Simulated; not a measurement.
Consider the atomization: `O[Si]1(F)CS1` → C• + F• + 3 H• + O• + S• + Si•.

Program: an electronic-structure code. Geometries: PBE0-D4/def2-TZVP. ΔE: electronic, gas phase. CCSD(T)/CBS is the MP2 limit (def2-TZVPP, def2-QZVPP) plus CCSD(T) − MP2 in def2-TZVPP, frozen cores. This one scheme is used for every species, atoms too. No spin–orbit coupling; open shells (•) take unrestricted orbitals. Spin–orbit coupling would lower the free atoms: a little for C, F, O, S, Si. One conformer a species, not always the lowest.

```
          level  ΔE (kJ/mol)
CCSD/def2-TZVPP       3011.8
  HF/def2-QZVPP       2243.4
```

What does CCSD(T)/CBS give? (An estimate is asked.)

The calculation gave: +3179.7 kJ/mol. The listed levels differ from it by -167.9, -936.3 kJ/mol.

Largest T1 diagnostic among the species: 0.012.

From r2SCAN to r2SCAN0 (25 % exact exchange), in def2-TZVPP and without D4, ΔE moves by −72.8 kJ/mol: exact exchange takes away binding that semilocal exchange gives to molecules. At CCSD(T), def2-SVP lies −292.1 kJ/mol from the extrapolated value and def2-TZVPP −106.8 kJ/mol: correlation converges slowly with the basis, and small sets miss more of it in the bonded molecule than in its fragments. The D4 term adds +32.0 kJ/mol with B3LYP and +16.5 kJ/mol with PBE0; it sums over pairs of atoms, weighted by their polarisabilities, and B3LYP, whose exchange is more repulsive, gets the larger term.

B3LYP here is the variant with VWN-RPA as its local correlation; programs differ in this.

For atomizations the MP2-based limit and the directly extrapolated one differ by several kJ/mol either way, and by 10 to 25 for some Ge, Se and Sn compounds, so smaller differences from it don't rank the levels.

Wall times of runs on species here (8 atoms): PBE0-D4/def2-TZVPP single point, 3.9 s; CCSD(T)/def2-SVP single point, 4.5 s; MP2/def2-QZVPP single point, 24 s; PBE0-D4/def2-TZVP relaxation, 43 s; CCSD(T)/def2-TZVPP single point, 2.3 min; PBE0-D4/def2-TZVP vibrational analysis, 2.7 min. They ran on 2 threads of Arm Neoverse V2. The hosts were shared, and the program was a development build.
